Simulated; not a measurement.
Consider the ligand exchange at a B–C bond: `BC=S` + `OC(O)O` → `BOC(O)O` + `C=S`.

Program: an electronic-structure code. Geometries: PBE0-D4/def2-TZVP. ΔE: electronic, gas phase. CCSD(T)/CBS is the MP2 limit (def2-TZVPP, def2-QZVPP) plus CCSD(T) − MP2 in def2-TZVPP, frozen cores. This one scheme is used for every species. DFT in def2-TZVPP. B3LYP here is the variant with VWN-RPA as its local correlation; programs differ in this. Each species was taken in one conformer, which may not be the lowest. Close contacts that the SMILES don't draw, and that count in the energies: S···B 2.17 Å in `BC=S`.

```
             level  ΔE (kJ/mol)  difference from CCSD(T)/CBS
         r2SCAN-D4        -93.6                         15.8
          B3LYP-D4       -112.0                         -2.6
           ωB97X-V       -111.4                         -2.0
           ωB97M-V       -108.0                          1.4
            B2PLYP       -112.2                         -2.8
               PBE        -86.5                         22.9
            r2SCAN        -93.4                         16.0
              PBE0        -94.0                         15.4
             B3LYP       -112.7                         -3.3
     HF/def2-TZVPP       -142.5                        -33.1
    MP2/def2-TZVPP       -106.9                          2.5
   CCSD/def2-TZVPP       -118.4                         -9.0
CCSD(T)/def2-TZVPP       -112.5                         -3.1
     HF/def2-QZVPP       -143.5                        -34.1
    MP2/def2-QZVPP       -105.5                          3.9
     MP2/CBS(def2)       -103.9                          5.5
       CCSD(T)/CBS       -109.4                            0
```

Largest T1 diagnostic among the species: 0.021, so the coupled-cluster value is less sure than usual.

In def2-TZVPP, CCSD(T) changes the Hartree–Fock value by +30.0 kJ/mol (the triples alone add +5.9 kJ/mol) and MP2 changes it by +35.5 kJ/mol. From PBE to PBE0 (25 % exact exchange), in def2-TZVPP and without D4, ΔE moves by −7.5 kJ/mol.

CCSD(T)/CBS has its own doubt, a few kJ/mol and more with outer-core shells, so smaller differences from it don't rank the levels.

Wall-clock times of runs on species here (4 to 10 atoms): PBE0-D4/def2-TZVPP single point (4 runs), 0.6 to 1.9 s each on 2 to 4 threads; r2SCAN-D4/def2-TZVPP single point (4 runs), 1.4 to 3.2 s each on 2 to 4 threads; wB97X-V/def2-TZVPP single point (4 runs), 1.9 to 5.5 s each on 2 to 4 threads; PBE0-D4/def2-TZVP relaxation (4 runs), 3.9 to 13 s each on 2 to 4 threads; CCSD(T)/def2-TZVPP single point (4 runs), 1.8 to 45 s each on 2 to 4 threads; CCSD(T)/def2-QZVPP single point (2 runs), 19 s to 3.9 min each on 2 threads. They ran on various Arm Neoverse and Intel Xeon processors. The hosts were shared, so the times are rough. The program was a development build.
